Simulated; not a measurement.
The barium ion Ba2+, configuration [Kr] 4d8 5s2 5p6 5d2 (not the ground configuration).

Calculated with a radial shooting solver on a logarithmic mesh with Libxc functionals: Dirac Kohn-Sham, exchange-only LDA, spin-unpolarised, spherical densities, point nucleus; open shells fill j = l - 1/2 first.

Energy parts (eV):
| part | energy |
|---|---|
| total | -220959.60 |
| kinetic | 235977.33 |
| electron-nucleus | -536036.78 |
| Hartree | 84130.48 |
| exchange | -5030.63 |

Orbitals (lengths in bohr, moments of r in powers of bohr):
[
 {"orbital": "1s1/2", "occ.": "2", "eigenvalue (eV)": "-37228.69", "<1/r>": "60.65"},
 {"orbital": "2s1/2", "occ.": "2", "eigenvalue (eV)": "-5917.081", "<1/r>": "14.24"},
 {"orbital": "2p1/2", "occ.": "2", "eigenvalue (eV)": "-5578.421", "<1/r>": "14.23"},
 {"orbital": "2p3/2", "occ.": "4", "eigenvalue (eV)": "-5197.230", "<1/r>": "12.99"},
 {"orbital": "3s1/2", "occ.": "2", "eigenvalue (eV)": "-1278.534", "<1/r>": "5.116"},
 {"orbital": "3p1/2", "occ.": "2", "eigenvalue (eV)": "-1136.261", "<1/r>": "5.032"},
 {"orbital": "3p3/2", "occ.": "4", "eigenvalue (eV)": "-1062.511", "<1/r>": "4.722"},
 {"orbital": "3d3/2", "occ.": "4", "eigenvalue (eV)": "-812.2460", "<1/r>": "4.587"},
 {"orbital": "3d5/2", "occ.": "6", "eigenvalue (eV)": "-796.4929", "<1/r>": "4.508"},
 {"orbital": "4s1/2", "occ.": "2", "eigenvalue (eV)": "-276.6918", "<1/r>": "2.129"},
 {"orbital": "4p1/2", "occ.": "2", "eigenvalue (eV)": "-224.5080", "<1/r>": "2.029"},
 {"orbital": "4p3/2", "occ.": "4", "eigenvalue (eV)": "-208.5216", "<1/r>": "1.929"},
 {"orbital": "4d3/2", "occ.": "4", "eigenvalue (eV)": "-122.6630", "<1/r>": "1.720"},
 {"orbital": "4d5/2", "occ.": "4", "eigenvalue (eV)": "-119.8561", "<1/r>": "1.696"},
 {"orbital": "4f5/2", "occ.": "0", "eigenvalue (eV)": "-24.1260", "<1/r>": "1.232"},
 {"orbital": "4f7/2", "occ.": "0", "eigenvalue (eV)": "-23.8222", "<1/r>": "1.224"},
 {"orbital": "5s1/2", "occ.": "2", "eigenvalue (eV)": "-53.0895", "<1/r>": "0.8708"},
 {"orbital": "5p1/2", "occ.": "2", "eigenvalue (eV)": "-38.0611", "<1/r>": "0.7771"},
 {"orbital": "5p3/2", "occ.": "4", "eigenvalue (eV)": "-35.3871", "<1/r>": "0.7402"},
 {"orbital": "5d3/2", "occ.": "2", "eigenvalue (eV)": "-15.3458", "<1/r>": "0.5253"},
 {"orbital": "5d5/2", "occ.": "0", "eigenvalue (eV)": "-15.0748", "<1/r>": "0.5174"},
 {"orbital": "6s1/2", "occ.": "0", "eigenvalue (eV)": "-13.3650", "<1/r>": "0.3457"},
 {"orbital": "6p1/2", "occ.": "0", "eigenvalue (eV)": "-9.9841", "<1/r>": "0.2942"},
 {"orbital": "6p3/2", "occ.": "0", "eigenvalue (eV)": "-9.5841", "<1/r>": "0.2839"},
 {"orbital": "6d3/2", "occ.": "0", "eigenvalue (eV)": "-5.4182", "<1/r>": "0.1984"},
 {"orbital": "6d5/2", "occ.": "0", "eigenvalue (eV)": "-5.3732", "<1/r>": "0.1968"}
]

The highest occupied level is 5d3/2 at -15.346 eV. The configuration is held as typed, so some empty levels lie below it. The density falls to 0.001 e/bohr^3 at r = 4.08 bohr.

The run behind this took 0.24 s (wall time) on one thread (processor not recorded).
